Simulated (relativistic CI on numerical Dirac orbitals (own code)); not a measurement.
## Np XXXVII: computed level list

Calculated at this level of theory: Dirac-Coulomb-Breit CI, separate exchange-only KLI orbitals for each configuration, QED by a radiative potential, unscaled Slater integrals (own radial code, finite nucleus).

Configuration list (outside the closed core [Ar] 3d10): 4s2.4p6.4d10.4f11, 4s2.4p6.4d9.4f12, 4s2.4p6.4d10.4f10.5s, 4s2.4p6.4d8.4f13, 4s2.4p6.4d10.4f9.5s2, 4s2.4p6.4d10.4f10.5p, 4s2.4p5.4d10.4f12, 4s2.4p6.4d10.4f10.5d, 4s.4p6.4d10.4f12, 4s2.4p4.4d10.4f13, 4s2.4p5.4d9.4f13, 4p6.4d10.4f13, 4s.4p6.4d9.4f13, 4s.4p6.4d10.4f11.5s, 4s.4p5.4d10.4f13, 4p6.4d10.4f12.5s. Levels of other configurations are missing.

The lowest level is 4s2.4p6.4d10.4f11 4I°_15/2, with 84 % of that term; Hund's rules for 4s2.4p6.4d10.4f11 give 4I° with J = 15/2, in agreement.

| No. | Configuration | Term | J | E (cm⁻¹) | % | Landé g |
| --- | --- | --- | --- | --- | --- | --- |
| 1 | 4s2.4p6.4d10.4f11 | 4I° | 15/2 | 0 | 84 | 1.172 |
| 2 | 4s2.4p6.4d10.4f11 | 2G° | 9/2 | 35662 | 45 | 1.143 |
| 3 | 4s2.4p6.4d10.4f11 | 2H° | 11/2 | 47935 | 53 | 1.125 |
| 4 | 4s2.4p6.4d10.4f11 | 2P° | 3/2 | 56855 | 38 | 1.207 |
| 5 | 4s2.4p6.4d10.4f11 | 4I° | 13/2 | 92583 | 95 | 1.094 |
| 6 | 4s2.4p6.4d10.4f11 | 2D° | 5/2 | 96930 | 57 | 1.145 |
| 7 | 4s2.4p6.4d10.4f11 | 2F° | 7/2 | 117764 | 41 | 1.154 |
| 8 | 4s2.4p6.4d10.4f11 | 2H° | 9/2 | 124715 | 37 | 1.018 |
| 9 | 4s2.4p6.4d10.4f11 | 4G° | 11/2 | 134514 | 46 | 1.127 |
| 10 | 4s2.4p6.4d10.4f11 | 4F° | 7/2 | 138157 | 55 | 1.092 |
| 11 | 4s2.4p6.4d10.4f11 | 4S° | 3/2 | 142376 | 49 | 1.302 |
| 12 | 4s2.4p6.4d10.4f11 | 2K° | 15/2 | 147700 | 67 | 1.060 |
| 13 | 4s2.4p6.4d10.4f11 | 4G° | 9/2 | 158343 | 68 | 1.163 |
| 14 | 4s2.4p6.4d10.4f11 | 2D° | 5/2 | 167271 | 47 | 1.159 |
| 15 | 4s2.4p6.4d10.4f11 | 2P° | 1/2 | 174035 | 82 | 0.540 |
| 16 | 4s2.4p6.4d10.4f11 | 2I° | 13/2 | 181296 | 58 | 1.012 |
| 17 | 4s2.4p6.4d10.4f11 | 2H° | 11/2 | 189496 | 48 | 1.013 |
| 18 | 4s2.4p6.4d10.4f11 | 4D° | 3/2 | 191685 | 37 | 0.979 |
| 19 | 4s2.4p6.4d10.4f11 | 4D° | 7/2 | 195095 | 69 | 1.298 |
| 20 | 4s2.4p6.4d10.4f11 | 4G° | 5/2 | 195146 | 40 | 0.862 |
| 21 | 4s2.4p6.4d10.4f11 | 2L° | 17/2 | 197393 | 100 | 1.053 |
| 22 | 4s2.4p6.4d10.4f11 | 4I° | 11/2 | 206895 | 52 | 1.030 |
| 23 | 4s2.4p6.4d10.4f11 | 4I° | 9/2 | 220294 | 37 | 0.957 |
| 24 | 4s2.4p6.4d10.4f11 | 2H° | 9/2 | 233714 | 55 | 0.971 |
| 25 | 4s2.4p6.4d10.4f11 | 2G° | 7/2 | 246853 | 57 | 0.961 |
| 26 | 4s2.4p6.4d10.4f11 | 4F° | 5/2 | 252707 | 41 | 1.027 |
| 27 | 4s2.4p6.4d10.4f11 | 2P° | 3/2 | 256627 | 29 | 1.118 |
| 28 | 4s2.4p6.4d10.4f11 | 2K° | 13/2 | 264072 | 54 | 0.995 |
| 29 | 4s2.4p6.4d10.4f11 | 2G° | 7/2 | 281285 | 74 | 0.926 |
| 30 | 4s2.4p6.4d10.4f11 | 2D° | 3/2 | 288687 | 40 | 0.999 |
| 31 | 4s2.4p6.4d10.4f11 | 2L° | 15/2 | 289033 | 81 | 0.960 |
| 32 | 4s2.4p6.4d10.4f11 | 4D° | 5/2 | 293627 | 42 | 1.075 |
| 33 | 4s2.4p6.4d10.4f11 | 4D° | 1/2 | 296904 | 82 | 0.111 |
| 34 | 4s2.4p6.4d10.4f11 | 2F° | 7/2 | 297117 | 61 | 1.124 |
| 35 | 4s2.4p6.4d10.4f11 | 2H° | 11/2 | 302896 | 51 | 1.019 |
| 36 | 4s2.4p6.4d10.4f11 | 2H° | 9/2 | 321999 | 42 | 0.932 |
| 37 | 4s2.4p6.4d10.4f11 | 2F° | 5/2 | 337922 | 83 | 0.899 |
| 38 | 4s2.4p6.4d10.4f11 | 2G° | 9/2 | 355159 | 68 | 1.050 |
| 39 | 4s2.4p6.4d10.4f11 | 2D° | 3/2 | 384721 | 58 | 0.895 |
| 40 | 4s2.4p6.4d10.4f11 | 2F° | 5/2 | 434315 | 70 | 0.879 |
| 41 | 4s2.4p6.4d10.4f11 | 2F° | 7/2 | 441255 | 87 | 1.121 |
| 42 | 4f10(5I).5s | 6I | 17/2 | 1783613 | 64 | 1.240 |
| 43 | 4f10(5I).5s | 4I | 15/2 | 1804118 | 42 | 1.139 |
| 44 | 4f10(3G).5s | 4G | 11/2 | 1837990 | 47 | 1.268 |
| 45 | 4f10(3P).5s | 4P | 5/2 | 1850482 | 26 | 1.394 |

Energies count from the lowest computed level; ° marks odd parity. Percentages are summed over parent terms; the parents shown are those of the largest component, closed shells are left out there.

The mean weight of the leading LS term, summed over parents, in these 45 levels is 57 %, and that of the leading jj configuration (from the same eigenvectors) 90 %, so the LS labels are nominal.

At this charge energies of transitions that change n are usually good to better than 1 %, and those within a shell (Δn = 0) to a few per cent. Terms inside the open d or f shell come out too wide with unscaled integrals, by 10 to 20 % near the neutral atom and by less at high charge.

LS names give the leading component of a level, which can be under half, so a name can repeat, a term be missing and a line seem to break the LS rules.

The calculation behind this needed 3.6 s on one thread (processor not recorded).
